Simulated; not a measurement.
`C/C=C\BN` + NH₃ → `NBN` + `C=CC`  (ligand exchange at a B–C bond)

Gas-phase electronic energies from the program, PBE0-D4/def2-TZVP geometries. CCSD(T)/CBS adds triple-zeta CCSD(T) − MP2 to the extrapolated MP2 energy (def2 sets, frozen cores). This one scheme is used for every species. DFT in def2-TZVPP. Each species was taken in one conformer, which may not be the lowest.

`C/C=C\BN`:

```xyz
13

C    -1.416   -1.475    0.034
C    -1.348   -0.013   -0.237
C    -0.260    0.766   -0.193
B     1.183    0.324    0.151
N     2.217    1.260    0.147
H    -0.446   -1.895    0.292
H    -1.806   -2.007   -0.841
H    -2.115   -1.680    0.852
H    -2.304    0.444   -0.496
H    -0.428    1.820   -0.427
H     1.475   -0.806    0.430
H     2.078    2.233   -0.073
H     3.170    1.029    0.361
```

NH₃:

Z-matrix (Å, degrees):
```
N
H 1 1.013
H 1 1.013 2 107.1
H 1 1.013 2 107.1 3 -114.5
```

`NBN`:

```xyz
8

N     0.330   -0.662   -1.011
B     0.332   -0.164    0.307
N    -0.595    0.793    0.766
H    -0.321   -0.382   -1.724
H     0.997   -1.343   -1.321
H     1.160   -0.573    1.073
H    -0.580    1.136    1.707
H    -1.324    1.194    0.202
```

`C=CC`:

Z-matrix (Å, degrees):
```
C
C 1 1.490
H 1 1.095 2 111.0
H 1 1.095 2 111.0 3 118.3
H 1 1.092 2 111.5 3 -120.8
C 2 1.325 1 125.1 3 120.8
H 2 1.088 1 116.2 3 -59.2
H 6 1.084 2 121.6 1 -180.0
H 6 1.086 2 121.4 1 0.0
```

```
             level  ΔE (kJ/mol)
           LC-ωPBE        -82.4
SCS-MP2/def2-TZVPP        -75.9
   CCSD/def2-TZVPP        -76.7
    CCSD/CBS(def2)        -76.5
```

What does CCSD(T)/CBS give? (Estimate.)

Computed: -73.6 kJ/mol. The listed levels differ from it by -8.8, -2.3, -3.1, -2.9 kJ/mol.

What do rigid-rotor, harmonic-oscillator terms from PBE0-D4/def2-TZVP frequencies (298.15 K, 1 bar) make of the CCSD(T)/CBS value? (An estimate is asked.)

The calculation gave: ΔZPE = +1.5 kJ/mol, ΔH = -74.2 kJ/mol, ΔS = 9 J/(mol·K), ΔG = -77.0 kJ/mol.

Largest T1 diagnostic among the species: 0.012.

At CCSD(T), def2-SVP lies −8.8 kJ/mol from the extrapolated value and def2-TZVPP −0.1 kJ/mol. From BLYP to BHLYP (50 % exact exchange), in def2-TZVPP and without D4, ΔE moves by −5.6 kJ/mol.

CCSD(T)/CBS has its own doubt, a few kJ/mol and more with outer-core shells, so smaller differences from it don't rank the levels.

Wall-clock times of runs on species here (4 to 13 atoms): CCSD(T)/def2-SVP single point (4 runs), 0.51 to 8 s each; PBE0-D4/def2-TZVPP single point (4 runs), 0.46 to 3 s each; LC-wPBE/def2-TZVPP single point (2 runs), 0.75 to 3.7 s each; PBE0-D4/def2-TZVP relaxation (4 runs), 2.4 to 19 s each; CCSD(T)/def2-TZVPP single point (4 runs), 1.6 s to 2.5 min each; PBE0-D4/def2-TZVP vibrational analysis (4 runs), 7.5 s to 3.4 min each. They ran on 2 to 4 threads of AMD EPYC 7R13 or Intel Xeon Platinum 8488C (where recorded). Some hosts were shared, so the times are rough. The program was a development build.
